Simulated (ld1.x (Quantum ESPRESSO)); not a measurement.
## Before and after: TM potential for Ac

* Element: actinium
* Generator: ld1.x (Quantum ESPRESSO) 7.5
* Type: norm-conserving Troullier–Martins (Kleinman–Bylander form)
* Functional: PBE
* Relativity: scalar-relativistic
* Frozen core: [Xe] 4f14 5d10 6s2
* Valence charge: 9
* Reference configuration: 5f0 6p6 6d1 7s1 7p0 (charge +1)
* Partial waves: 7s (bound): rc 3.65 bohr; 6p (bound): rc 3.25 bohr; 6d (bound): rc 4.20 bohr; 5f (bound, empty): rc 2.20 bohr
* Local potential: all-electron potential smoothed inside 1.90 bohr (lloc = -1)
* Core correction: none

Change: local potential all-electron potential smoothed inside 2.05 bohr (lloc = -1).

Cutoffs: the cutoffs (Ry, on a coarse ladder) from which the occupation-weighted sum of valence levels, in a spherical-Bessel basis at the reference potential, stays within 10 and 1 mRy of its value at 400 Ry; they do not see the model core or the augmentation charge, which bear on the density cutoff. Errors are all-electron minus pseudo energies relative to the spin-unpolarised reference configuration.

Task: Predict the effect on cutoff, ghosts and configuration errors.

Result: The potential gets neither clearly harder nor softer (8 Ry and 15 Ry → 8 Ry and 15 Ry); both files keep a bound ghost (s); of the 7 tests that both files solve, the error grows in 0 and shrinks in 4 by more than 15 % and 0.3 meV (median size 51.1 → 58.2 meV).

| quantity | base | changed |
| --- | --- | --- |
| cutoff, loose | 8 Ry | 8 Ry |
| cutoff, tight | 15 Ry | 15 Ry |
| bound ghosts | s | s |
| error for 5f0 6p6 6d1 7s2 7p0, meV [ΔE -6.26 eV] | +25 | +9.9 |
| error for 5f0 6p6 6d1 7s0 7p0, meV [ΔE 11.25 eV] | +5.5 | +5.5 |
| error for 5f0 6p6 6d0 7s0 7p0, meV [ΔE 28.33 eV] | +73 | +73 |
| error for 5f0 6p6 6d1.5 7s1.5 7p0, meV [ΔE -5.40 eV] | +27 | +12 |
| error for 5f1 6p6 6d1 7s0 7p0, meV [ΔE 3.97 eV] | -51 | -58 |
| error for 5f0 6p6 6d1 7s0 7p2, meV [ΔE -0.44 eV] | +347 | +265 |
| error for 5f0 6p6 6d1 7s0 7p1, meV [ΔE 3.56 eV] | +277 | +208 |
| s: phases at 4.56 bohr within 0.05 rad from the reference energy up to (Ry; the scan ends near 5) | -0.6 | -0.2 |
| p: phases at 4.56 bohr within 0.05 rad from the reference energy up to (Ry; the scan ends near 5) | -0.6 | -0.6 |
| d: phases at 4.56 bohr within 0.05 rad from the reference energy up to (Ry; the scan ends near 5) | 0.4 | 0.4 |
| f: phases at 4.56 bohr within 0.05 rad from the reference energy up to (Ry; the scan ends near 5) | 2.1 | 2.1 |

Base: The cutoffs count occupied waves only; the empty 5f level needs 50 Ry at the loose tolerance. Changed file: The cutoffs count occupied waves only; the empty 5f level needs 50 Ry at the loose tolerance. A true bound ghost makes a file unfit for plane-wave use even where its test errors are small: the radial tests pick states by their node count and pass the ghost by.

Cost: two timed runs behind this took 2.5 s of wall time each, on one thread (processor not recorded).
